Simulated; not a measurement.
Reactions of `CCC=C[SiH3]`.

Gas-phase electronic energies from the program, PBE0-D4/def2-TZVP geometries. CBS: MP2 limit from def2 TZ/QZ plus the TZ coupled-cluster correction, frozen cores. This one scheme is used for every species. Double bonds are as drawn, so ΔE can hold a change between cis and trans. One conformer a species, not always the lowest. Close contacts that the SMILES don't draw, and that count in the energies: H···Al 1.98 Å in `[CH3][AlH][SiH2]S[SiH3]`.

Q: Order these by ΔE at CCSD(T)/CBS, lowest first. (An estimate is asked.)
A. `CC/C=C/[SiH3]` + `NBN` → `CCNBN` + `C=C[SiH3]`
B. `CC/C=C/[SiH3]` + `[CH3][AlH][SiH2]S` → `[CH3][AlH][SiH2]S[SiH3]` + `C=CCC`
C. `CC/C=C/[SiH3]` + `OC(S)S` → `OC(S)S[SiH3]` + `C=CCC`
D. `CC/C=C/[SiH3]` + `C[Si](O)(F)F` → `CCO[Si](C)(F)F` + `C=C[SiH3]`
E. `CC/C=C/[SiH3]` + fluoromethane → `FC/C=C/[SiH3]` + ethane
F. `CC/C=C/[SiH3]` + `O[SiH2][AlH2]` → `[AlH2][SiH2]O[SiH3]` + `C=CCC`

A: F (-24.0 kcal/mol), B (-18.7 kcal/mol), C (-13.5 kcal/mol), E (-1.5 kcal/mol), A (+10.2 kcal/mol), D (+13.7 kcal/mol).

Largest T1 diagnostic: 0.012, for `OC(S)S[SiH3]`.

Wall times of runs on species here: PBE0-D4/def2-TZVP vibrational analysis (10 runs), 7.5 s to 3.8 min each. They ran on 2 to 4 threads of various AMD EPYC and Arm Neoverse processors (where recorded). Some shared hosts; development build.
